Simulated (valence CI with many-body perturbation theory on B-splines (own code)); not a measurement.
E1 transitions of Rf XCI

Level of theory: relativistic CI+MBPT: four valence electrons over a frozen Dirac-Fock core [Ne], a basis of 11 s, 11 p, 10 d, 8 f, 5 g, 2 h functions for each j, with the one-electron correlation potential Σ1, the two-electron term Σ2, the three-electron term Σ3, Breit, model QED; selected CI, second order for the rest, scaled by the run's own slope (own B-spline code, finite nucleus).

The last digits are not significant, and no measured levels were compared; by estimate large intervals hold to a few tenths of a per cent, small ones and those within an open d or f shell to about a per cent. Among the levels kept, up to 670 cm⁻¹ of a level comes from second order outside the variational space, and about a tenth of that is noise between levels of different J, which matters for small intervals.

Lines 101 to 150 of 494 in falling wavelength, among levels below 7257.8 eV, chosen from the strongest by gf and those to the six lowest levels. Wavelengths and rates use the calculated energies. Electric multipoles are in the length gauge, E1 and E2 with the static RPA response of the core. Weak lines are less certain than strong ones. Lines between different terms over intervals too small for the method are left out, as are lines whose strength nearly cancels. Where a level lies close to another of its J and parity, the split of strength between their lines is uncertain. The highest levels of a list are the least certain.

Levels are named by their leading jj configuration (3d3/2^4 stands for four electrons in 3d with j = 3/2), which in mixed levels can hold well under half, so a name can repeat and another be missing. Letters in brackets count levels of one name in rising energy.

```tsv
λ vac (Å)	Upper	Lower	A (s⁻¹)	S (a.u.) with core polarisation	S without
16.38	(3s 3p1/2 3p3/2 3d5/2) J=4 [b]	(3s 3p1/2 3p3/2^2) J=3	1.12e+12	2.18e-02	2.19e-02
16.36	(3s^2 3d3/2 3d5/2) J=2	(3s^2 3p3/2 3d3/2) J=1	1.41e+12	1.52e-02	1.53e-02
16.34	(3s 3p3/2^2 3d5/2) J=2 [a]	(3s 3p3/2^3) J=2	2.59e+12	2.79e-02	2.82e-02
16.33	(3p1/2^2 3p3/2 3d5/2) J=1	(3p1/2^2 3p3/2^2) J=0	1.29e+12	8.35e-03	8.42e-03
16.33	(3s 3p1/2 3d5/2^2) J=3 [b]	(3s 3p1/2 3p3/2 3d5/2) J=3 [c]	4.77e+11	7.17e-03	7.23e-03
16.33	(3s 3p1/2 3d3/2 3d5/2) J=2 [c]	(3s 3p1/2 3p3/2 3d3/2) J=1 [c]	5.20e+11	5.59e-03	5.63e-03
16.32	(3s 3p1/2 3d3/2 3d5/2) J=2 [a]	(3s 3p1/2 3p3/2 3d3/2) J=1 [a]	1.02e+12	1.09e-02	1.10e-02
16.32	(3s^2 3p1/2 3d5/2) J=2	(3s^2 3p1/2 3p3/2) J=1	1.90e+12	2.04e-02	2.06e-02
16.32	(3s 3p3/2^2 3d5/2) J=3 [b]	(3s 3p3/2^3) J=2	5.52e+11	8.29e-03	8.36e-03
16.31	(3s 3p1/2 3d5/2^2) J=3 [a]	(3s 3p1/2 3p3/2 3d5/2) J=2 [b]	4.45e+11	6.67e-03	6.72e-03
16.29	(3s 3p1/2^2 3d5/2) J=3	(3s 3p1/2^2 3p3/2) J=2	1.66e+12	2.49e-02	2.51e-02
16.29	(3s 3p1/2 3p3/2 3d5/2) J=2 [c]	(3s 3p1/2 3p3/2^2) J=1 [a]	1.92e+12	2.04e-02	2.06e-02
16.24	(3s 3p1/2 3d3/2 3d5/2) J=3 [a]	(3s 3p1/2 3p3/2 3d3/2) J=2 [a]	1.58e+12	2.34e-02	2.36e-02
16.24	(3s 3p1/2 3d3/2 3d5/2) J=5	(3s 3p1/2 3p3/2 3d3/2) J=4	1.78e+12	4.14e-02	4.17e-02
16.23	(3p1/2^2 3p3/2 3d5/2) J=3	(3s 3p1/2 3p3/2 3d3/2) J=2 [b]	2.16e+12	3.19e-02	3.22e-02
16.22	(3s 3p3/2^2 3d5/2) J=2 [c]	(3s 3p3/2^3) J=1	3.67e+12	3.86e-02	3.89e-02
16.22	(3s 3p1/2 3d3/2 3d5/2) J=2 [c]	(3s 3p1/2 3p3/2 3d3/2) J=1 [b]	9.84e+11	1.04e-02	1.05e-02
16.22	(3s 3p1/2 3d5/2^2) J=2 [a]	(3s 3p1/2 3p3/2 3d5/2) J=3 [a]	5.35e+11	5.64e-03	5.69e-03
16.22	(3s^2 3d3/2 3d5/2) J=1	(3s^2 3p3/2 3d3/2) J=1	9.58e+11	6.05e-03	6.10e-03
16.22	(3s 3p1/2 3p3/2 3d5/2) J=1 [c]	(3s 3p1/2 3p3/2^2) J=1 [a]	1.27e+12	8.03e-03	8.10e-03
16.21	(3s 3p1/2 3p3/2 3d5/2) J=3 [a]	(3s 3p1/2 3p3/2^2) J=2 [a]	2.58e+12	3.80e-02	3.83e-02
16.21	(3s^2 3d3/2 3d5/2) J=1	(3s^2 3p3/2 3d3/2) J=0	1.04e+12	6.55e-03	6.60e-03
16.21	(3s 3p1/2 3d3/2 3d5/2) J=4 [b]	(3s 3p1/2 3p3/2 3d3/2) J=3 [a]	8.73e+11	1.65e-02	1.66e-02
16.17	(3s 3p1/2 3p3/2 3d5/2) J=2 [c]	(3s 3p1/2 3p3/2^2) J=2 [b]	6.58e+11	6.86e-03	6.92e-03
16.16	(3s 3p1/2 3p3/2 3d5/2) J=1 [b]	(3s 3p1/2 3p3/2^2) J=0	1.18e+12	7.38e-03	7.44e-03
16.12	(3s 3p1/2 3d3/2 3d5/2) J=1 [a]	(3s 3p1/2 3p3/2 3d3/2) J=1 [a]	9.32e+11	5.78e-03	5.83e-03
16.12	(3p1/2^2 3d5/2^2) J=4	(3s 3p1/2 3d3/2 3d5/2) J=4 [b]	2.91e+11	5.42e-03	5.46e-03
16.12	(3p1/2^2 3d3/2 3d5/2) J=4	(3s 3p1/2 3d3/2^2) J=3	5.62e+11	1.05e-02	1.05e-02
16.11	(3s 3p1/2 3p3/2 3d5/2) J=3 [d]	(3s 3p1/2 3p3/2^2) J=2 [b]	2.06e+12	2.98e-02	3.01e-02
16.11	(3s 3p1/2 3d3/2 3d5/2) J=4 [c]	(3s 3p1/2 3p3/2 3d3/2) J=4	2.78e+11	5.17e-03	5.21e-03
16.10	(3s 3p1/2 3d3/2 3d5/2) J=2 [a]	(3s 3p1/2 3p3/2 3d3/2) J=2 [a]	7.58e+11	7.81e-03	7.87e-03
16.10	(3s^2 3p3/2 3d5/2) J=3	(3s^2 3p3/2^2) J=2	3.52e+12	5.08e-02	5.12e-02
16.07	(3s 3p1/2 3d5/2^2) J=1 [b]	(3s 3p1/2 3p3/2 3d5/2) J=1 [c]	1.09e+12	6.70e-03	6.75e-03
16.06	(3s 3p1/2 3d3/2 3d5/2) J=1 [a]	(3s 3p1/2 3p3/2 3d3/2) J=0	1.07e+12	6.55e-03	6.61e-03
16.06	(3s 3p1/2 3d3/2 3d5/2) J=4 [d]	(3s 3p1/2 3p3/2 3d3/2) J=3 [c]	9.89e+11	1.82e-02	1.84e-02
16.05	(3s^2 3d5/2^2) J=0	(3s^2 3p3/2 3d5/2) J=1	4.74e+12	9.67e-03	9.75e-03
16.05	(3p1/2^2 3d5/2^2) J=2	(3p1/2^2 3p3/2 3d5/2) J=2	1.62e+12	1.66e-02	1.67e-02
16.03	(3s 3p1/2 3d5/2^2) J=3 [a]	(3s 3p1/2 3p3/2 3d5/2) J=3 [b]	1.97e+12	2.80e-02	2.82e-02
16.02	(3s 3p1/2 3p3/2 3d5/2) J=4 [c]	(3s 3p1/2 3p3/2^2) J=3	1.76e+12	3.21e-02	3.24e-02
16.01	(3s^2 3d3/2 3d5/2) J=4	(3s^2 3p3/2 3d3/2) J=3	1.93e+12	3.52e-02	3.55e-02
16.00	(3s 3p1/2 3d5/2^2) J=1 [b]	(3s 3p1/2 3p3/2 3d5/2) J=2 [c]	8.17e+11	4.96e-03	5.00e-03
16.00	(3s 3p1/2 3d5/2^2) J=2 [b]	(3s 3p1/2 3p3/2 3d5/2) J=2 [b]	1.23e+12	1.24e-02	1.25e-02
15.95	(3p1/2^2 3d5/2^2) J=0	(3p1/2^2 3p3/2 3d5/2) J=1	2.91e+12	5.83e-03	5.87e-03
15.94	(3s^2 3d5/2^2) J=2	(3s^2 3p3/2 3d5/2) J=2	2.74e+12	2.74e-02	2.76e-02
15.93	(3s 3p1/2 3d5/2^2) J=2 [a]	(3s 3p1/2 3p3/2 3d5/2) J=2 [a]	2.44e+12	2.43e-02	2.45e-02
15.92	(3s^2 3d5/2^2) J=4	(3s^2 3p3/2 3d5/2) J=4	1.09e+12	1.96e-02	1.98e-02
15.92	(3s 3p1/2 3d5/2^2) J=5	(3s 3p1/2 3p3/2 3d5/2) J=5	9.78e+11	2.14e-02	2.16e-02
15.90	(3s 3p3/2^2 3d5/2) J=3 [c]	(3s 3p3/2^3) J=2	2.70e+12	3.75e-02	3.78e-02
15.85	(3p1/2^2 3d5/2^2) J=4	(3s 3p1/2 3d3/2 3d5/2) J=4 [a]	4.52e+11	7.98e-03	8.05e-03
15.84	(3p1/2^2 3d3/2 3d5/2) J=3	(3s 3p1/2 3d3/2^2) J=2 [a]	4.63e+11	6.35e-03	6.40e-03
```

Time and hardware: the run behind this needed 1.9 min of wall time on one thread of Arm Neoverse V2. The host was shared with other jobs, which can slow a run.
